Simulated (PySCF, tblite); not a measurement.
One entry of a table of gas-phase calculations, keyed by method. Lists by class give the value and the number of equivalent atoms.

```json
{
 "formula": "C5H8FNSi",
 "smiles": "CC1=C(F)N([SiH3])[CH][CH+]1",
 "inchi": "InChI=1S/C5H8FNSi/c1-4-2-3-7(8)5(4)6/h2-3H,1,8H3/q+1",
 "charge": 1,
 "multiplicity": 2,
 "geometry_level": "GFN2-xTB",
 "atoms_angstrom": [
  ["C", 2.608, -0.373, 0.299],
  ["C", 1.249, 0.036, -0.043],
  ["C", 0.039, -0.562, 0.46],
  ["F", -0.035, -1.569, 1.284],
  ["N", -1.042, 0.03, -0.02],
  ["Si", -2.803, -0.366, 0.298],
  ["C", -0.581, 1.039, -0.857],
  ["C", 0.793, 1.059, -0.886],
  ["H", 2.872, -0.005, 1.299],
  ["H", 3.331, 0.033, -0.404],
  ["H", 2.69, -1.46, 0.363],
  ["H", -3.32, 0.959, 0.623],
  ["H", -2.716, -1.318, 1.393],
  ["H", -3.217, -0.896, -0.997],
  ["H", -1.282, 1.667, -1.372],
  ["H", 1.405, 1.733, -1.451]
 ],
 "electronic_structure_code": "PySCF",
 "results": {
  "GFN2-xTB geometry": {
   "rotational_constants_GHz": [3.363, 1.274, 0.94]
  },
  "GFN2-xTB harmonic vibrations, gas phase": {
   "strongest_ir_bands_cm-1_km_per_mol_modes": [
    [712.0, 153.7, 1],
    [783.8, 228.5, 1],
    [1327.5, 311.4, 1],
    [1505.7, 189.8, 1],
    [2326.1, 170.1, 1],
    [2368.8, 150.6, 1]
   ],
   "zpe_kcal_per_mol": 69.9
  },
  "UKS B3LYP, pcH-1 on C F H N Si, non-relativistic, mean-field spin-orbit, GIAO": {
   "g_iso": 2.00294,
   "g_tensor": [2.0021, 2.00297, 2.00375],
   "s2": 0.764,
   "a_iso_by_class_MHz": [
    ["19F", 81.7, 1],
    ["13C", 44.7, 1],
    ["1H", 41.9, 3],
    ["1H", -36.4, 1],
    ["13C", 27.0, 1]
   ],
   "spin_populations_mulliken_by_atom": [-0.01, 0.29, 0.36, 0.05, -0.08, 0.0, 0.49, -0.13, 0.03, 0.0, 0.01, 0.0, 0.0, 0.0, -0.02, 0.0]
  }
 }
}
```

g_iso is shifted by about +620 ppm from the free-electron value 2.002319; the principal values span 0.0016. The rotational constants make it an asymmetric top with κ = (2B − A − C)/(A − C) = -0.72, nearer the prolate limit (−1). The zero-point energy, half the sum of the 42 harmonic wavenumbers, equals 24450 cm⁻¹ or 293 kJ/mol. At 9.50 GHz, hν = g·μB·B₀ (B₀ the magnetic field) puts the centre of the isotropic spectrum, to first order, at 338.9 mT. ⟨S²⟩ is 0.014 above the pure-spin value S(S + 1) = 0.75.

Geometry: GFN2-xTB; no solvent or vibrations. In GFN2-xTB open shells enter through the occupations alone, without spin polarisation, so single modes can be far off. Hyperfine couplings depend on the geometry, which wasn't re-optimised at a DFT level. The unpaired spin is shared among atoms: the largest Mulliken spin population is 0.49. Couplings of like nuclei are plain means over topologically equivalent atoms, as if these changed places fast (by rotation of a methyl-like group, say); in this geometry the members of some sets differ.

Wall time with 16 atoms in the input: PySCF, 1.8 min, on one thread of Arm Neoverse V1. Time covers all that its run computed. The hosts were shared with other jobs.
